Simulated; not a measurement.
Consider the ligand exchange at the Si–C bond: `[SiH3][C@@H]1N[Si@H]1Cl` + `CO[SiH](O)F` → `CO[SiH](F)O[SiH3]` + `Cl[SiH]1CN1`.

Program: an electronic-structure code. Geometries: PBE0-D4/def2-TZVP. ΔE: electronic, gas phase. CBS: MP2 limit from def2 TZ/QZ plus the TZ coupled-cluster correction, frozen cores. Functionals use def2-TZVPP. One conformer a species, not always the lowest.

`[SiH3][C@@H]1N[Si@H]1Cl`:

```xyz
11

Si   -1.278   -0.575    1.049
C    -0.131   -0.321   -0.395
N     1.359   -0.365   -0.037
Si    0.922    1.137   -0.690
Cl    1.380    1.621   -2.620
H    -1.175   -1.960    1.585
H    -0.926    0.380    2.133
H    -2.683   -0.331    0.620
H    -0.404   -0.830   -1.324
H     1.902   -1.098   -0.467
H     1.033    2.342    0.146
```

`CO[SiH](O)F`:

```xyz
10

C     0.899    1.218   -0.583
O    -0.285    0.608   -0.111
Si   -0.474   -0.975    0.189
O    -1.889   -1.198    0.945
F     0.750   -1.452    1.094
H     1.148    0.873   -1.591
H     1.744    1.011    0.081
H     0.734    2.296   -0.617
H    -0.465   -1.817   -1.016
H    -2.160   -0.563    1.609
```

`CO[SiH](F)O[SiH3]`:

Cartesian coordinates in Å:
```
C 0.579 -2.340 -0.189
O 0.129 -1.033 0.102
Si 0.993 0.326 -0.088
F 1.486 0.430 -1.597
O 0.036 1.572 0.254
Si -1.526 2.073 0.361
H 1.496 -2.579 0.360
H -0.199 -3.041 0.116
H 0.765 -2.463 -1.260
H 2.200 0.355 0.753
H -1.515 3.551 0.464
H -2.159 1.490 1.570
H -2.284 1.658 -0.846
```

`Cl[SiH]1CN1`:

Cartesian coordinates in Å:
```
Cl -1.142 -2.169 -0.710
Si -0.337 -0.292 -0.822
C -0.153 0.661 0.717
N 1.069 0.118 0.022
H -0.523 0.211 -2.192
H -0.181 1.745 0.797
H -0.458 0.157 1.635
H 1.725 -0.431 0.554
```

CCSD(T)/CBS gives -100.0 kJ/mol.

Q: Another level gave -100.0 kJ/mol. Which?
A. PBE-D4/def2-TZVPP
B. MP2/def2-TZVPP
C. CCSD/def2-TZVPP
D. PBE0-D4/def2-TZVPP

A: B. MP2/def2-TZVPP -100.0, CCSD/def2-TZVPP -104.7, PBE-D4 -86.1, PBE0-D4 -92.7 kJ/mol.

Largest T1 diagnostic among the species: 0.012.

From PBE to PBE0 (25 % exact exchange), in def2-TZVPP and without D4, ΔE moves by −6.3 kJ/mol. In def2-TZVPP, CCSD(T) changes the Hartree–Fock value by +25.3 kJ/mol (the triples alone add +4.3 kJ/mol) and MP2 changes it by +25.7 kJ/mol.

CCSD(T)/CBS has its own doubt, a few kJ/mol and more with outer-core shells, so smaller differences from it don't rank the levels.

Wall times of runs on species here (8 to 13 atoms): PBE-D4/def2-TZVPP single point (4 runs), 2 to 4 s each on 2 to 4 threads, plus one NVIDIA H100 GPU for one of the runs; PBE0-D4/def2-TZVPP single point (4 runs), 2.2 to 8 s each on 2 to 4 threads, plus one NVIDIA H100 GPU for one of the runs; CCSD(T)/def2-TZVPP single point (4 runs), 14 s to 2.8 min each on 2 to 4 threads, plus one NVIDIA H100 GPU for one of the runs; PBE0-D4/def2-TZVP vibrational analysis (3 runs), 1.8 to 2.9 min each on 2 to 4 threads. They ran on various AMD EPYC, Arm Neoverse and Intel Xeon processors (where recorded). Some hosts and some GPUs were shared, and the program was a development build.
